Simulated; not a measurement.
Gas-phase electronic energies from the program, PBE0-D4/def2-TZVP geometries. CCSD(T)/CBS is the MP2 limit (def2-TZVPP, def2-QZVPP) plus CCSD(T) − MP2 in def2-TZVPP, frozen cores. Functionals use def2-TZVPP. For Ge outer-core shells are correlated without core-valence functions, which leaves a few kJ/mol of doubt a bond. Scalar relativity is left out up to krypton. One conformer a species, not always the lowest.

Reaction (formal exchange of groups at the Si–Ge bond): `[SiH3][GeH2][SiH2][GeH2][SiH2][GeH3]` + `C=C[SiH](F)F` → `F[SiH](F)/C=C\[SiH3]` + `[GeH3][SiH2][GeH2][SiH2][GeH3]`

```tsv
level	ΔE (kJ/mol)
ωB97M-V	33.4
r2SCAN	35.5
```

(1) What does CCSD(T)/CBS give? (Best estimate.)

Largest T1 diagnostic among the species: 0.013.

Answers

(1) Computed: +37.5 kJ/mol. The listed levels differ from it by -4.1, -2.0 kJ/mol.

In def2-TZVPP, CCSD(T) changes the Hartree–Fock value by +9.4 kJ/mol (the triples alone add +0.7 kJ/mol) and MP2 changes it by +8.3 kJ/mol. The D4 term adds +4.0 kJ/mol with B3LYP and +2.9 kJ/mol with PBE0; it sums over pairs of atoms, weighted by their polarisabilities, and B3LYP, whose exchange is more repulsive, gets the larger term.

B3LYP here is the variant with VWN-RPA as its local correlation; programs differ in this.

CCSD(T)/CBS has its own doubt, a few kJ/mol and more with outer-core shells, so smaller differences from it don't rank the levels.

Wall-clock times of runs on species here (9 to 20 atoms): PBE0-D4/def2-TZVPP single point (4 runs), 1.6 to 4.4 s each on 2 to 6 threads, plus one NVIDIA H100 GPU for 3 of the runs; PBE0-D4/def2-TZVP vibrational analysis, 3.5 min on 2 threads. The processor was AMD EPYC 7R13 (where recorded). Some hosts and some GPUs were shared, and the program was a development build.
